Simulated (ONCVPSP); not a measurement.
# How hard is this Bk ONCV potential?

ONCVPSP 4.0.1 input, shortened (lines: element, Z, core and valence counts, functional; n l f; lmax; l rc ep ncon nbas qcut; lloc lpopt rc5 dvloc0; l nproj debl; icmod fcfact rcfact), PBE, fully relativistic:

```
  Bk 97.00   14    4        4      upf
    1    0    2.00
    2    0    2.00
    2    1    6.00
    3    0    2.00
    3    1    6.00
    3    2   10.00
    4    0    2.00
    4    1    6.00
    4    2   10.00
    4    3   14.00
    5    0    2.00
    5    1    6.00
    5    2   10.00
    5    3    8.00
    6    0    2.00
    6    1    6.00
    6    2    1.00
    7    0    1.00
    2
    0    2.00    0.00    5   10    4.90
    1    2.40    0.00    4    8    6.80
    2    3.20    0.00    3    8    5.60
    4    5    1.55    1.00
    0    2    1.70
    1    2    3.00
    2    3    2.40
    0    0.00    0.00
```

Open shells are filled in proportion to 2j + 1.

Q: For each optimised wave give the share of its norm inside rc, the residual kinetic energy above qcut (Ha) and the cutoffs (Ha) for errors of 10, 1, 0.1 and 0.01 mHa per electron.

A:

```tsv
wave	norm inside rc	residual KE	10 mHa	1 mHa	0.1 mHa	0.01 mHa
6s	0.936	9.4e-04	8.8	12.1	64.5	76.8
7s	0.068	4.6e-04	7.4	11.0	20.5	67.1
6p j=3/2	0.877	1.8e-08	8.1	12.6	15.5	18.0
p projector 2 j=3/2	0.117	2.1e-07	9.4	14.2	17.4	19.7
6p j=1/2	0.955	1.3e-08	5.7	7.6	13.9	16.9
p projector 2 j=1/2	0.140	3.0e-07	6.0	13.4	17.2	19.8
6d j=5/2	0.670	4.9e-10	4.3	6.0	7.6	8.9
d projector 2 j=5/2	0.205	2.5e-08	5.7	7.5	9.6	12.8
d projector 3 j=5/2	0.137	9.0e-06	7.2	8.0	11.1	15.6
6d j=3/2	0.724	3.4e-10	4.8	6.7	8.4	9.9
d projector 2 j=3/2	0.208	1.9e-08	6.1	8.2	9.4	12.5
d projector 3 j=3/2	0.143	7.1e-06	7.5	9.4	12.6	14.9
```

The occupied waves need 13 Ha and 65 Ha for 1 and 0.1 mHa. Note: no bound ghost flagged; GHOST(+) flagged for s at 68.4 eV, p3/2 at 159.2 eV.

Run time: the ONCVPSP run behind this needed 10 s of wall time on one thread (processor not recorded).
